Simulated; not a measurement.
Calculated with an electronic-structure code (gas phase, PBE0-D4/def2-TZVP geometries, no zero-point term in ΔE). CCSD(T)/CBS is the MP2 limit (def2-TZVPP, def2-QZVPP) plus CCSD(T) − MP2 in def2-TZVPP, frozen cores. DFT in def2-TZVPP. B3LYP here is the variant with VWN-RPA as its local correlation; programs differ in this. For Br outer-core shells are correlated without core-valence functions, which leaves a few kJ/mol of doubt a bond. Scalar relativity is left out up to krypton. Each species was taken in one conformer, which may not be the lowest. Close contacts that the SMILES don't draw, and that count in the energies: Br···Al 2.67 Å in `[CH3][AlH][SiH2]Br`.

Reaction (cleavage of the Al–Si bond): `[CH3][AlH][SiH2]Br` + `NC[SiH3]` → `[CH3][AlH][NH]C[SiH3]` + `[SiH3]Br`

CCSD(T)/CBS gives -88.6 kJ/mol.

Problem. Another level gave -93.8 kJ/mol. Which?
A. PBE/def2-TZVPP
B. B3LYP/def2-TZVPP
C. r2SCAN/def2-TZVPP
D. ωB97M-V/def2-TZVPP

Solution. B. B3LYP -93.8, PBE -68.3, r2SCAN -82.5, ωB97M-V -87.1 kJ/mol.

Largest T1 diagnostic among the species: 0.012.

In def2-TZVPP, CCSD(T) changes the Hartree–Fock value by +20.9 kJ/mol (the triples alone add +3.2 kJ/mol) and MP2 changes it by +13.6 kJ/mol. From PBE to PBE0 (25 % exact exchange), in def2-TZVPP and without D4, ΔE moves by −4.3 kJ/mol.

CCSD(T)/CBS has its own doubt, a few kJ/mol and more with outer-core shells, so smaller differences from it don't rank the levels.

Wall-clock times of runs on species here (5 to 15 atoms): PBE0-D4/def2-TZVPP single point (4 runs), 0.9 to 6 s each; wB97M-V/def2-TZVPP single point (4 runs), 3.5 to 23 s each; PBE0-D4/def2-TZVP vibrational analysis (3 runs), 20 s to 2.4 min each; CCSD(T)/def2-TZVPP single point (4 runs), 6.5 s to 4.1 min each. They ran on 2 to 4 threads of various Arm Neoverse and Intel Xeon processors. The hosts were shared, and the program was a development build.
